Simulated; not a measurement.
Species: Pt. Configuration: [Xe] 4f14 5d9 6s1. All-electron calculation, scalar-relativistic Kohn-Sham, PBE, spin-polarised, spherical densities, finite nucleus; open shells are filled with parallel spins first (spin-orbit coupling, left out, can overturn this in heavy ions); Fermi nuclear charge, rms radius 5.427 fm. Program: a radial shooting solver on a logarithmic mesh with Libxc functionals.

Normalised radial functions P(r) = r R(r), r in bohr:

| r | 5d up | 5d down |
|---|---|---|
| 0.001045 | 0.0000 | 0.0000 |
| 0.001226 | 0.0000 | 0.0000 |
| 0.001438 | 0.0000 | 0.0000 |
| 0.001688 | 0.0000 | 0.0000 |
| 0.001981 | 0.0000 | 0.0000 |
| 0.002343 | 0.0001 | 0.0001 |
| 0.00275 | 0.0001 | 0.0001 |
| 0.003227 | 0.0002 | 0.0002 |
| 0.003787 | 0.0002 | 0.0002 |
| 0.004444 | 0.0004 | 0.0004 |
| 0.005215 | 0.0006 | 0.0006 |
| 0.006169 | 0.0009 | 0.0009 |
| 0.007239 | 0.0014 | 0.0014 |
| 0.008496 | 0.0021 | 0.0021 |
| 0.00997 | 0.0032 | 0.0033 |
| 0.0117 | 0.0049 | 0.0049 |
| 0.01384 | 0.0075 | 0.0075 |
| 0.01624 | 0.0111 | 0.0113 |
| 0.01906 | 0.0165 | 0.0166 |
| 0.02237 | 0.0241 | 0.0243 |
| 0.02625 | 0.0347 | 0.0350 |
| 0.03105 | 0.0501 | 0.0506 |
| 0.03644 | 0.0697 | 0.0704 |
| 0.04276 | 0.0948 | 0.0958 |
| 0.05018 | 0.1256 | 0.1268 |
| 0.05888 | 0.1610 | 0.1626 |
| 0.06965 | 0.2002 | 0.2022 |
| 0.08174 | 0.2344 | 0.2367 |
| 0.09592 | 0.2577 | 0.2603 |
| 0.1126 | 0.2606 | 0.2632 |
| 0.1321 | 0.2328 | 0.2350 |
| 0.155 | 0.1667 | 0.1683 |
| 0.1834 | 0.0552 | 0.0557 |
| 0.2152 | -0.0806 | -0.0814 |
| 0.2525 | -0.2221 | -0.2244 |
| 0.2963 | -0.3371 | -0.3404 |
| 0.3478 | -0.3909 | -0.3947 |
| 0.4114 | -0.3540 | -0.3572 |
| 0.4828 | -0.2237 | -0.2254 |
| 0.5665 | -0.0179 | -0.0173 |
| 0.6648 | 0.2282 | 0.2314 |
| 0.7802 | 0.4706 | 0.4760 |
| 0.9229 | 0.6766 | 0.6832 |
| 1.083 | 0.7969 | 0.8033 |
| 1.271 | 0.8343 | 0.8390 |
| 1.492 | 0.7986 | 0.8003 |
| 1.75 | 0.7108 | 0.7091 |
| 2.07 | 0.5885 | 0.5837 |
| 2.43 | 0.4638 | 0.4576 |
| 2.851 | 0.3454 | 0.3400 |
| 3.346 | 0.2420 | 0.2392 |
| 3.927 | 0.1588 | 0.1586 |
| 4.608 | 0.0971 | 0.0984 |
| 5.451 | 0.0531 | 0.0547 |
| 6.397 | 0.0271 | 0.0284 |
| 7.507 | 0.0123 | 0.0132 |
| 8.809 | 0.0048 | 0.0054 |
| 10.34 | 0.0016 | 0.0019 |
| 12.23 | 0.0004 | 0.0005 |
| 14.35 | 0.0001 | 0.0001 |
| 16.84 | 0.0000 | 0.0000 |

5d up: eigenvalue -6.511 eV, 2 radial nodes at r = 0.196, 0.573 bohr, <r> = 1.70 bohr, 90 % of the charge inside 2.72 bohr. 5d down: eigenvalue -5.622 eV, 2 radial nodes at r = 0.196, 0.573 bohr, <r> = 1.69 bohr, 90 % of the charge inside 2.71 bohr.

Run time: the calculation behind this took 0.25 s of wall time on one thread (processor not recorded).
